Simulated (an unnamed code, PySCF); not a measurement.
Gas-phase reaction 2 R1 + R2 → P1, each structure at its B3LYP-D3(BJ)/def2-TZVP stationary point, reached from a drawn start (curvature not checked).
R1: H2O (SMILES O), charge 0, multiplicity 1.
R2: SiF4 (SMILES F[Si](F)(F)F), charge 0, multiplicity 1.
P1, F4H4O2Si (SMILES F[Si](F)(F)F.O.O) (charge 0, multiplicity 1):
```xyz
11

F     -0.63493    -2.12266     0.16237
Si    -1.54916    -0.87276    -0.09189
F     -1.16623     0.31668     0.85652
F     -3.02596    -1.29240     0.24694
F     -1.51907    -0.43380    -1.59822
O      1.20468    -0.14102    -0.76614
H      1.82206    -0.87072    -0.64254
H      1.30615     0.14890    -1.67961
O      1.50456     1.97590     1.24897
H      1.40860     1.28744     0.57512
H      0.64930     2.00424     1.68848
```

P less R. No zero-point or thermal terms. One arrangement of each flexible species, with no search for the lowest. No counterpoise correction.

Codes used: unnamed code (Gaussian orbitals); PySCF for the D3/D4 terms. Each number belongs to the level named beside it.

Question: Estimate the reaction energy that HF/aug-cc-pV(Q+d)Z returns for this input.

Answer: -201 meV

Question: Give the reaction energy at the level BHLYP-D3(BJ)/def2-TZVPPD.

Answer: -425 meV

Question: Predict the reaction energy from B97M-V/def2-TZVPPD.

Answer: -393 meV

The unnamed code is a quantum-chemistry and plane-wave program.
